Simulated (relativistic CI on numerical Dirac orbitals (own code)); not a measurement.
Calculated at this level of theory: Dirac-Coulomb-Breit CI, KLI orbitals optimised for each configuration, model QED (radiative potential, 1s self-energy scaled to tabulated hydrogen-like ionisation energies), unscaled Slater integrals (own radial code, finite nucleus).

The strongest absorption lines from the ground level of an ion, among the configurations computed and to levels below about 1450 eV (vacuum wavelength in Å, gf): 17.153 (0.19), 25.122 (1.4), 30.725 (3.4), 56.636 (3.3), 77.810 (0.059).

Task: Which ion is it?
A. Ds XLIII
B. Ds XLI
C. Ds XLV
D. No XXXV

Result: A. Ds XLIII has 68 electrons and the ground level 5s²5p⁶ ¹S0; the strongest line goes to 5s²5p⁵5d ³D°1. The pattern of lines fixes the number of electrons, and along that sequence the line energies rise steadily with the charge (about as its square where n changes within one kind of shell, about linearly where n is kept but much faster in heavy ions where fine structure, which grows about as Z⁴, sets the gap, and irregularly where shells cross), which fixes Z. Configurations outside the model, such as inner-shell arrays, can give stronger lines. At this charge energies of transitions that change n are usually good to better than 1 %, and those within a shell (Δn = 0) to a few per cent.

LS names give the leading component of a level, which can be under half, so a name can repeat, a term be missing and a line seem to break the LS rules.

Time and hardware: the run behind this needed 1.2 s (wall time) on one thread of Arm Neoverse V2. The host was shared, so the time is rough.
